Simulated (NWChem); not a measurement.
GaAsH6O; SMILES of its parts [AsH3].[OH][GaH2]

```xyz
9

Ga    -0.3755     1.2604    -0.0025
H     -1.0752     1.4676     1.3917
H     -1.0531     1.3726    -1.4100
O      1.4317     1.4231    -0.0660
H      1.8313     1.5916     0.7927
As    -0.0100    -1.4649    -0.0022
H      0.9038    -1.9837     1.0874
H      0.8537    -1.9024    -1.1633
H     -0.9447    -2.6609    -0.0188
```
Atoms are numbered in this order, from 1.

Results from NWChem. Pople sets run with spherical d functions. Coordinates come from a PBE0/def2-SVP optimisation.

Problem. What does the run give for Hartree-Fock/6-31G*? Quantities: highest occupied level (eV); orbital gap (eV); dipole (D).

Solution. The highest occupied level (eV) is -10.81. The orbital gap (eV) is 13.36. The dipole (D) comes out as 3.46.
